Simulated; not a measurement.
Consider the substitution at a C–C bond: `CCC(O)(O)F` + `[OH][Al]([F])[F]` → `CC[O][Al]([F])[F]` + `OC(O)F`.

Isolated molecules relaxed with PBE0-D4/def2-TZVP; ΔE leaves out vibrations. CCSD(T)/CBS is the MP2 limit (def2-TZVPP, def2-QZVPP) plus CCSD(T) − MP2 in def2-TZVPP, frozen cores. DFT in def2-TZVPP. B3LYP here is the variant with VWN-RPA as its local correlation; programs differ in this. One conformer a species, not always the lowest.

`CCC(O)(O)F`:

Cartesian coordinates in Å:
```
C 1.011 1.302 0.042
C 0.745 -0.190 0.039
C -0.720 -0.534 0.210
O -1.556 0.025 -0.749
O -0.844 -1.902 0.258
F -1.183 0.001 1.383
H 0.465 1.805 -0.757
H 2.076 1.499 -0.097
H 0.705 1.751 0.989
H 1.287 -0.690 0.845
H 1.082 -0.649 -0.896
H -1.284 -0.317 -1.606
H -1.784 -2.101 0.340
```

`[OH][Al]([F])[F]`:

```xyz
5

O    -1.188   -0.345    0.112
Al    0.449   -0.068   -0.108
F     1.387   -1.273   -0.685
F     1.148    1.374    0.235
H    -1.796    0.312    0.445
```

`CC[O][Al]([F])[F]`:

Z-matrix (Å, degrees):
```
C
C 1 1.512
H 1 1.094 2 111.0
H 1 1.093 2 110.6 3 -120.6
H 1 1.093 2 110.5 3 119.8
O 2 1.406 1 112.6 3 61.4
H 2 1.095 1 110.1 3 -178.7
H 2 1.097 1 110.0 3 -61.0
Al 6 1.662 2 138.0 1 -44.8
F 9 1.635 6 119.3 2 175.6
F 9 1.640 6 123.0 2 -5.0
```

`OC(O)F`:

Z-matrix (Å, degrees):
```
C
O 1 1.368
F 1 1.359 2 110.7
O 1 1.380 2 113.2 3 -117.0
H 1 1.095 2 106.9 3 117.6
H 2 0.966 1 107.6 3 63.9
H 4 0.962 1 107.9 2 -60.7
```

```tsv
level	ΔE (kJ/mol)	difference from CCSD(T)/CBS
PBE-D4	64.9	-10.6
r2SCAN-D4	71.0	-4.5
PBE0-D4	67.8	-7.7
B3LYP-D4	61.2	-14.3
ωB97X-V	69.1	-6.4
ωB97M-V	72.7	-2.8
B2PLYP	65.8	-9.7
PBE	63.4	-12.1
r2SCAN	70.6	-4.9
PBE0	66.7	-8.8
B3LYP	59.1	-16.4
HF/def2-TZVPP	56.6	-18.9
MP2/def2-TZVPP	78.0	2.5
SCS-MP2/def2-TZVPP	71.2	-4.3
CCSD/def2-TZVPP	71.1	-4.4
CCSD(T)/def2-TZVPP	72.8	-2.7
HF/def2-QZVPP	56.0	-19.5
MP2/def2-QZVPP	79.4	3.9
SCS-MP2/def2-QZVPP	72.7	-2.8
HF/CBS(def2)	55.9	-19.6
MP2/CBS(def2)	80.7	5.2
CCSD/CBS(def2)	73.8	-1.7
CCSD(T)/CBS	75.5	0
```

Largest T1 diagnostic among the species: 0.013.

In def2-TZVPP, CCSD(T) changes the Hartree–Fock value by +16.2 kJ/mol (the triples alone add +1.7 kJ/mol) and MP2 changes it by +21.5 kJ/mol. From PBE to PBE0 (25 % exact exchange), in def2-TZVPP and without D4, ΔE moves by +3.2 kJ/mol.

CCSD(T)/CBS has its own doubt, a few kJ/mol and more with outer-core shells, so smaller differences from it don't rank the levels.

Wall times of runs on species here (5 to 13 atoms): PBE-D4/def2-TZVPP single point (4 runs), 1.2 to 3.7 s each on 2 to 4 threads, plus one NVIDIA H100 GPU for one of the runs; r2SCAN-D4/def2-TZVPP single point (4 runs), 2 to 4.4 s each on 2 to 4 threads, plus one NVIDIA H100 GPU for one of the runs; MP2/def2-QZVPP single point (4 runs), 6.5 to 19 s each on 2 to 4 threads, plus one NVIDIA H100 GPU for one of the runs; PBE0-D4/def2-TZVP vibrational analysis (3 runs), 28 s to 2.4 min each on 2 to 4 threads. They ran on various AMD EPYC and Arm Neoverse processors (where recorded). Some hosts and some GPUs were shared, and the program was a development build.
